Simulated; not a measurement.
U III, 90 electrons, occupied as [Rn] 5f4 (the NIST ground configuration). All-electron calculation, Dirac Kohn-Sham, PBE, spin-unpolarised, spherical densities, finite nucleus; open shells are shared between the two j in proportion to 2j + 1; Fermi nuclear charge, rms radius 5.8571 fm. Program: a radial shooting solver on a logarithmic mesh with Libxc functionals.

Normalised radial functions P(r) = r R(r) (large component), r in bohr:

| r | 5d5/2 |
|---|---|
| 0.001138 | 0.0000 |
| 0.001782 | 0.0001 |
| 0.002767 | 0.0003 |
| 0.00433 | 0.0009 |
| 0.006724 | 0.0032 |
| 0.01052 | 0.0105 |
| 0.01634 | 0.0318 |
| 0.02558 | 0.0896 |
| 0.03971 | 0.2127 |
| 0.06216 | 0.3986 |
| 0.09651 | 0.4659 |
| 0.1511 | 0.0737 |
| 0.2346 | -0.5903 |
| 0.3671 | -0.4001 |
| 0.57 | 0.7682 |
| 0.8922 | 1.1964 |
| 1.385 | 0.5639 |
| 2.168 | 0.0937 |
| 3.367 | 0.0045 |
| 5.269 | 0.0000 |

5d5/2: eigenvalue -104.21 eV, 2 radial nodes at r = 0.159, 0.433 bohr, <r> = 0.899 bohr, 90 % of the charge inside 1.31 bohr.

Time and hardware: the run behind this took 0.22 s of wall time on one thread (processor not recorded).
